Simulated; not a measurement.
Bond length: PBE against PBE0 for 8 species with Ge–H bonds (Å; each level at its own relaxed geometries; where no basis is named, def2-TZVP; DFT functionals carry a dispersion term only where D3 is named).

| species | quantity | PBE |
|---|---|---|
| C2H4Ge (SMILES [CH]1=[CH][GeH2]1), singlet | mean Ge–H bond | 1.540 |
| C2H8Ge2 (SMILES [GeH3]/[CH]=[CH]/[GeH3]), singlet | mean Ge–H bond | 1.549 |
| C2H6Ge2 (SMILES [GeH3][GeH]1[CH]=[CH]1), singlet | mean Ge–H bond | 1.548 |
| Ge2H6Si2, bonds 1 Ge–Ge, 2 Ge–H, 4 Ge–Si, 4 H–Si (Cs), singlet | mean Ge–H bond | 1.546 |
| C3H10Ge (SMILES C[CH2][GeH2][CH3]), singlet | mean Ge–H bond | 1.556 |
| C2H10Ge2 (SMILES [CH3][GeH2][CH2][GeH3]), singlet | mean Ge–H bond | 1.551 |
| C2H6Ge (SMILES C=[CH][GeH3]), singlet | mean Ge–H bond | 1.549 |
| Ge2H6O2 (SMILES [OH][GeH2][O][GeH3]), singlet | mean Ge–H bond | 1.548 |

**Question.** In which direction, and by how much, should these PBE values differ from PBE0?

**Answer.** Over these rows PBE lies above PBE0 in 8 and below it in 0. Mean signed difference +0.011 Å (median +0.010), mean absolute 0.011 Å. Range: +0.010 (C2H4Ge (SMILES [CH]1=[CH][GeH2]1), singlet) to +0.012 (Ge2H6Si2, bonds 1 Ge–Ge, 2 Ge–H, 4 Ge–Si, 4 H–Si (Cs), singlet); nearest: C2H4Ge (SMILES [CH]1=[CH][GeH2]1), singlet; C2H8Ge2 (SMILES [GeH3]/[CH]=[CH]/[GeH3]), singlet; C3H10Ge (SMILES C[CH2][GeH2][CH3]), singlet; C2H10Ge2 (SMILES [CH3][GeH2][CH2][GeH3]), singlet; C2H6Ge (SMILES C=[CH][GeH3]), singlet.

```csv
species,quantity,PBE,PBE0,PBE − PBE0
"C2H4Ge (SMILES [CH]1=[CH][GeH2]1), singlet",mean Ge–H bond,1.540,1.530,+0.010
"C2H8Ge2 (SMILES [GeH3]/[CH]=[CH]/[GeH3]), singlet",mean Ge–H bond,1.549,1.539,+0.010
"C3H10Ge (SMILES C[CH2][GeH2][CH3]), singlet",mean Ge–H bond,1.556,1.546,+0.010
"C2H10Ge2 (SMILES [CH3][GeH2][CH2][GeH3]), singlet",mean Ge–H bond,1.551,1.541,+0.010
"C2H6Ge (SMILES C=[CH][GeH3]), singlet",mean Ge–H bond,1.549,1.539,+0.010
"C2H6Ge2 (SMILES [GeH3][GeH]1[CH]=[CH]1), singlet",mean Ge–H bond,1.548,1.537,+0.011
"Ge2H6O2 (SMILES [OH][GeH2][O][GeH3]), singlet",mean Ge–H bond,1.548,1.537,+0.011
"Ge2H6Si2, bonds 1 Ge–Ge, 2 Ge–H, 4 Ge–Si, 4 H–Si (Cs), singlet",mean Ge–H bond,1.546,1.534,+0.012
```

PBE0 is itself an approximate functional, so these are differences between two approximations. How the rows were picked: each rests on the lowest structure that PBE0 found for a species, here main-group singlets alone whose bonds of this kind lie within 0.06 Å of each other, and only if it has the bonds drawn (isomer and cluster sets apart). 39 such values of this class stand on points that pass the checks (modes over 15 cm⁻¹, clear bonding, no singlet with degenerate open orbitals and, where defined, T1 under 0.022 for singlets or 0.03 for open shells and <S²> within 0.1 of the pure value); species with a large T1 in CCSD(T) are not taken. For 38 of them PBE reaches like points (same bonds, angles within 12°, torsions within 30°, angle sums at three-coordinate atoms within 8°) that pass too; the other 1 are left out, so the spread may be understated. These 8, one a species, are a random draw from those not tabulated elsewhere. Differences are taken before rounding.

C2H4Ge (SMILES [CH]1=[CH][GeH2]1), singlet: The multiplicity was held at 1; other spin states were not compared, and one may lie lower.
